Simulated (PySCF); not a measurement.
**29Si chemical shifts**

- shieldings: GIAO PBE0/pcSseg-1
- GFN2-xTB geometry
- run in PySCF 2.14.0 with density-fitted response routines
- non-relativistic, no solvent model, a single conformation, rapidly exchanging positions averaged

Shieldings were converted by a linear fit to measured shifts: 29Si (scatter 8.9 ppm rms, 25.8 ppm with the 6 outliers that the fit left out vs TMS, solution or neat liquid). Occasional misses reach two or three times the rms, and more in compound classes unlike the fitted ones.

Problem. Give the 29Si shifts of `O[Si](O)(O)C1CC1`, `F[Si@@H]1CC[Si@H](c2ccco2)O1`, `Cl[SiH2][Si@@H]1C=C[SiH2]O1`, `C=C(C#N)C[SiH2]NC=O`.

Solution. 
```tsv
compound	environment	δ (ppm)
O[Si](O)(O)C1CC1	silicon bonded to C, 3 O	-42.2
[F:1][Si@@H:2]1[CH2:3][CH2:4][Si@H:5]([c:6]2[cH:7][cH:8][cH:9][o:10]2)[O:11]1	Si2: silicon bonded to C, F, O, H, in a 5-membered ring	-4.0
[F:1][Si@@H:2]1[CH2:3][CH2:4][Si@H:5]([c:6]2[cH:7][cH:8][cH:9][o:10]2)[O:11]1	Si5: silicon bonded to 2 C, O, H, in a 5-membered ring	-15.9
[Cl:1][SiH2:2][Si@@H:3]1[CH:4]=[CH:5][SiH2:6][O:7]1	Si3: silicon bonded to C, O, Si, H, in a 5-membered ring	-7.5
[Cl:1][SiH2:2][Si@@H:3]1[CH:4]=[CH:5][SiH2:6][O:7]1	Si6: silicon bonded to C, O, 2 H, in a 5-membered ring	-12.5
[Cl:1][SiH2:2][Si@@H:3]1[CH:4]=[CH:5][SiH2:6][O:7]1	Si2: silicon bonded to Cl, Si, 2 H	-41.2
C=C(C#N)C[SiH2]NC=O	silicon bonded to C, N, 2 H	-44.6
```

Problem. Match the shifts -34.1, -44.6, -61.9 ppm to `CC(=O)N[SiH2]CCl`, `CO[SiH2]OCC=O`, `CC/C(C#N)=N\[SiH2]C=O`.

Solution. -34.1: CO[SiH2]OCC=O (silicon bonded to 2 O, 2 H); -44.6: CC(=O)N[SiH2]CCl (silicon bonded to C, N, 2 H); -61.9: CC/C(C#N)=N\[SiH2]C=O (silicon bonded to C, N, 2 H).

Run times: 7 timed runs behind this (PBE0/pcSseg-1 NMR shielding; inputs of 14 to 20 atoms) took 24 s to 1.9 min of wall time each (median 42 s), on one thread of various Arm Neoverse and Intel Xeon processors. The hosts were shared, so the times are rough.
